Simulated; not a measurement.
Consider the cleavage of the Zn–B bond: `CO[BH][ZnH]` + `BS` → `B[S][ZnH]` + `BOC`.

Isolated molecules relaxed with PBE0-D4/def2-TZVP; ΔE leaves out vibrations. CCSD(T)/CBS is the MP2 limit (def2-TZVPP, def2-QZVPP) plus CCSD(T) − MP2 in def2-TZVPP, frozen cores. This one scheme is used for every species. Functionals use def2-TZVPP. Scalar relativity is left out up to krypton. One conformer a species, not always the lowest.

`CO[BH][ZnH]`:

Cartesian coordinates in Å:
```
C 0.800 0.018 1.448
O -0.049 -0.421 0.403
B -0.220 0.281 -0.734
Zn -1.507 -0.497 -2.186
H 0.208 0.135 2.359
H 1.566 -0.741 1.624
H 1.275 0.969 1.192
H 0.394 1.324 -0.827
H -2.466 -1.068 -3.279
```

`BS`:

```xyz
5

B    -0.076    0.421    0.391
S     0.709   -0.330   -1.000
H     0.352    1.485    0.716
H    -0.976   -0.112    0.959
H    -0.010   -1.464   -1.066
```

`B[S][ZnH]`:

```xyz
6

B    -0.261    0.076   -1.144
S    -1.354    0.609    0.151
Zn    0.159   -0.014    1.603
H    -0.610    0.189   -2.280
H     0.822   -0.397   -0.910
H     1.245   -0.463    2.581
```

`BOC`:

Z-matrix (Å, degrees):
```
C
O 1 1.413
H 1 1.092 2 108.8
H 1 1.092 2 108.9 3 118.3
H 1 1.094 2 111.3 3 -120.8
B 2 1.339 1 122.3 3 121.0
H 6 1.196 2 116.9 1 180.0
H 6 1.204 2 120.2 1 0.0
```

```
             level  ΔE (kcal/mol)  difference from CCSD(T)/CBS
        r2SCANh-D4          -30.0                          0.2
          BHLYP-D4          -30.5                         -0.3
            revPBE          -26.0                          4.2
           r2SCAN0          -30.7                         -0.5
RPA@PBE/def2-TZVPP          -27.1                          3.1
     CCSD/def2-SVP          -29.2                          1.0
  CCSD(T)/def2-SVP          -28.9                          1.3
CCSD(T)/def2-TZVPP          -29.1                          1.1
    MP2/def2-QZVPP          -31.6                         -1.4
      HF/CBS(def2)          -33.1                         -2.9
       CCSD(T)/CBS          -30.2                            0
```

Largest T1 diagnostic among the species: 0.017.

Leaving LDA and LC-ωPBE aside and taking each functional with its dispersion term where it has one, the values, not all of them listed here, spread over 4.4 kcal/mol, from r2SCAN0-D4 to BLYP-D4. From BLYP to BHLYP (50 % exact exchange), in def2-TZVPP and without D4, ΔE moves by −4.2 kcal/mol.

Wall-clock times of runs on species here (5 to 9 atoms): CCSD(T)/def2-SVP single point (2 runs), 0.3 to 0.65 s each on 2 to 4 threads; PBE0-D4/def2-TZVPP single point (4 runs), 0.55 to 2.5 s each on 2 to 4 threads; LC-wPBE/def2-TZVPP single point (3 runs), 0.95 to 2.3 s each on 2 to 4 threads; MP2/def2-QZVPP single point, 5 s on 4 threads; CCSD(T)/def2-QZVPP single point, 12 s on 2 threads; PBE0-D4/def2-TZVP vibrational analysis (4 runs), 8 to 85 s each on 2 to 4 threads. They ran on various AMD EPYC and Arm Neoverse processors. The hosts were shared with other jobs. The program was a development build.
